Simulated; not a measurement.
Lr VIII, configuration [Rn] 5f10. Method: Dirac Kohn-Sham, PBE, spin-unpolarised, spherical densities, finite nucleus; open shells fill j = l - 1/2 first; Fermi nuclear charge, rms radius 5.95 fm (estimated from 0.836 A^(1/3) + 0.57 fm); computed with a radial shooting solver on a logarithmic mesh with Libxc functionals.

Normalised radial functions P(r) = r R(r) (large component), r in bohr:

r	6s1/2	5f7/2
0.001547	0.1329	0.0000
0.002064	0.1489	0.0000
0.002753	0.1619	0.0000
0.003672	0.1682	0.0000
0.004936	0.1627	0.0000
0.006584	0.1393	0.0001
0.008781	0.0918	0.0002
0.01171	0.0167	0.0005
0.01562	-0.0811	0.0014
0.02083	-0.1812	0.0038
0.02779	-0.2421	0.0099
0.03706	-0.2088	0.0248
0.04943	-0.0473	0.0583
0.06593	0.1931	0.1260
0.08794	0.3406	0.2450
0.1173	0.1937	0.4147
0.1564	-0.2172	0.5837
0.2086	-0.4690	0.6297
0.2783	-0.1345	0.4080
0.3712	0.5077	-0.1107
0.499	0.5718	-0.7469
0.6656	-0.2211	-1.1294
0.8877	-1.0277	-1.1018
1.184	-1.1008	-0.7846
1.579	-0.6320	-0.4126
2.106	-0.2030	-0.1515
2.809	-0.0334	-0.0349
3.747	-0.0023	-0.0042

6s1/2: eigenvalue -167.67 eV, 5 radial nodes at r = 0.0124, 0.0525, 0.136, 0.295, 0.623 bohr, <r> = 1.12 bohr, 90 % of the charge inside 1.57 bohr. 5f7/2: eigenvalue -112.65 eV, 1 radial node at r = 0.352 bohr, <r> = 0.894 bohr, 90 % of the charge inside 1.36 bohr.

Time and hardware: the run behind this took 0.2 s of wall time on one thread (processor not recorded).
